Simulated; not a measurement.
Relaxation of a periodic cell of 21 atoms, H₂C₁₈O (surface graphene monolayer, adsorbate H2O), to a largest force component of 0.08 eV/Å in at most 25 steps.

Theory: DFT PBEsol, scalar-relativistic, plane waves, PAW. Settings: cutoff 420 eV, k mesh 2x2x1, fermi-dirac smearing 0.05 eV, no spin polarisation.

```xyz
21
Lattice="7.3980 0.0000 0.0000 -3.6990 6.4069 0.0000 0.0000 0.0000 12.0000" Properties=species:S:1:pos:R:3:forces:R:3
C 0.000 0.000 1.000 0.75 0.00 -0.20
C 1.233 0.712 1.000 -0.37 -0.67 -0.20
C -1.233 2.136 1.000 -3.71 -0.97 -7.94
C 0.000 2.847 1.000 2.99 2.97 -8.16
C -2.466 4.271 1.000 0.41 0.28 -0.09
C -1.233 4.983 1.000 -0.45 -0.19 -0.09
C 2.466 0.000 1.000 0.05 0.08 -0.01
C 3.699 0.712 1.000 -0.27 -0.27 -0.06
C 1.233 2.136 1.000 1.74 -0.11 -0.55
C 2.466 2.847 1.000 0.07 0.20 0.00
C 0.000 4.271 1.000 0.54 1.03 -0.78
C 1.233 4.983 1.000 -0.11 -0.16 0.11
C 4.932 0.000 1.000 -0.21 0.04 -0.02
C 6.165 0.712 1.000 -0.79 -1.70 -0.57
C 3.699 2.136 1.000 0.21 0.03 0.10
C 4.932 2.847 1.000 -1.27 0.10 -0.79
C 2.466 4.271 1.000 0.34 0.10 -0.06
C 3.699 4.983 1.000 -0.09 -0.01 -0.01
O -0.623 2.489 2.280 -1.98 3.33 15.49
H -1.022 1.640 2.480 -1.25 -3.36 2.00
H 0.308 2.376 2.480 3.40 -0.73 1.84
```

Question: Where does it end, and by what steps?

Answer: It converged. The threshold is loose, so the end isn't yet a minimum. Limits of this set-up: coarse k mesh, slab without dipole correction, no dispersion correction for a molecule that may bind weakly. After 24 steps the energy has fallen by 9.037 eV; O19 moved furthest, 1.96 Å. The start is strongly strained (largest force component 15 eV/Å), so its close contacts needn't be bonds. Parted: C3–O19, C4–O19.

```tsv
step	energy less start (eV)	largest force component (eV/Å)	accepted
0	0.0000	15.492	yes
1	-3.1750	11.688	yes
2	-5.9395	6.798	yes
3	-7.3493	3.560	yes
4	-8.1323	1.988	yes
5	-8.6002	1.084	yes
6	-8.8303	0.516	yes
7	-8.9428	0.203	yes
8	-8.9958	0.311	yes
9	-9.0165	0.231	yes
10	-9.0213	0.216	yes
11	-9.0212	0.269	no
12	-9.0213	0.216	yes
13	-8.9800	1.648	no
14	-9.0231	0.174	yes
15	-9.0245	0.109	yes
16	-9.0248	0.117	yes
17	-9.0254	0.372	yes
18	-9.0284	0.218	yes
19	-9.0301	0.224	yes
20	-9.0313	0.372	yes
21	-9.0326	0.440	yes
22	-9.0360	0.108	yes
23	-9.0303	0.366	no
24	-9.0370	0.049	yes
```

```xyz
21
Lattice="7.3980 0.0000 0.0000 -3.6990 6.4069 0.0000 0.0000 0.0000 12.0000" Properties=species:S:1:pos:R:3
C -0.034 0.034 0.756
C 1.194 0.744 0.757
C -1.269 2.165 0.755
C -0.035 2.878 0.756
C -2.505 4.304 0.757
C -1.268 5.019 0.757
C 2.432 0.030 0.757
C 3.664 0.742 0.757
C 1.195 2.168 0.758
C 2.432 2.883 0.758
C -0.034 4.307 0.757
C 1.194 5.016 0.757
C 4.892 0.032 0.757
C 6.130 0.747 0.756
C 3.664 2.171 0.757
C 4.892 2.880 0.756
C 2.431 4.301 0.757
C 3.665 5.013 0.757
O -0.068 2.225 4.138
H -0.665 1.478 4.310
H 0.048 2.216 3.171
```

Whether the end is a true minimum wasn't checked by a vibrational analysis.

The run took 3 min on 1 thread of Intel(R) Xeon(R) Platinum 8259CL CPU @ 2.50GHz (Skylake/Cascade Lake) (shared host), peak memory 0.73 GiB.
